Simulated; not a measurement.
Problem. Valence configurations of No II (all share [Rn]). All-electron calculation, scalar-relativistic Kohn-Sham, r2SCAN, spin-polarised, spherical densities, finite nucleus; open shells are filled with parallel spins first (spin-orbit coupling, left out, can overturn this in heavy ions); meta-GGA in the generalised Kohn-Sham scheme; Fermi nuclear charge, rms radius 5.9 fm (estimated from 0.836 A^(1/3) + 0.57 fm). Program: a radial shooting solver on a logarithmic mesh with Libxc functionals. Order these by energy: 5f11 6d2 7s2; 5f12 6d2 7s1; 5f14 6d0.5 7p0.5; 5f14 7p1; 5f14 6d0.5 7s0.5; 5f13 7s2; 5f14 6d1; 5f14 7s1; 5f13 6d1 7s1; 5f12 6d2.5 7s0.5.

Solution. From the lowest, in eV above it: 5f14 7s1 0.000; 5f14 6d0.5 7s0.5 2.025; 5f14 6d1 3.924; 5f14 6d0.5 7p0.5 4.267; 5f14 7p1 4.656; 5f13 7s2 5.961; 5f13 6d1 7s1 8.295; 5f12 6d2 7s1 19.311; 5f12 6d2.5 7s0.5 20.792; 5f11 6d2 7s2 33.501. NIST lists [Rn] 5f14 7s1 as the ground configuration; this level of theory agrees among the configurations tried. The energies are those of spherical high-spin densities, not of single terms.

Cost: 10 timed runs behind this took 0.41 to 0.47 s of wall time each (median 0.45 s), on one thread (processor not recorded).
